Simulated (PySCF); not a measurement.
**Computed properties of dimethylsilyl(trimethyl)silane (C₅H₁₆Si₂), SMILES C[SiH](C)[Si](C)(C)C**

C5H16Si2, SMILES C[SiH](C)[Si](C)(C)C. The structure is a stationary point at B3LYP-D3(BJ)/def2-SVP. Other conformers were not sampled. All values are computed for the isolated molecule unless a solvent is named; none is compared with measurement here.

**Structure.** All 63 harmonic modes at B3LYP-D3(BJ)/def2-SVP (PySCF) are real, so it is a minimum. With heavy atoms numbered as in [SiH:1]([CH3:2])([CH3:3])[Si:4]([CH3:5])([CH3:6])[CH3:7], the shortest bond between them is Si4–C5 at 1.894 Å and the longest Si1–Si4 at 2.350 Å.

**Vibrations.** The strongest infrared lines (harmonic, unscaled, degenerate partners summed) lie at 841 cm⁻¹ (292 km/mol, H 68 %, C 21 %, Si 11 %), 2163 cm⁻¹ (144 km/mol, H 97 %), 898 cm⁻¹ (86 km/mol, H 82 %, C 12 %). The softest mode is at 26 cm⁻¹ and the zero-point energy is 120.8 kcal/mol.

**Electronic structure.** HF/def2-SVP (PySCF) places the frontier levels at -9.72 and 3.98 eV, a gap of 13.70 eV, and gives a dipole moment of 0.53 D and a mean polarisability of 99.8 bohr³.

**Excitations.** TDDFT-B3LYP/def2-SVP (PySCF) has S1 at 6.81 eV (182 nm, f = 0.029, weak); the most intense of the 10 singlets computed lies at 8.09 eV (f = 0.07). T1 (TDA) is at 6.13 eV. No vertical singlet excitation falls in the visible range (under 3.1 eV).

**NMR.** GIAO shifts at KT2/pcSseg-1 (PySCF) (non-relativistic, atoms alike by connectivity averaged): ¹³C from -3.6 to 0.5 ppm against TMS; ¹H from 0.4 to 4.3 ppm against TMS; ²⁹Si from -41.4 to -16.5 ppm against TMS.
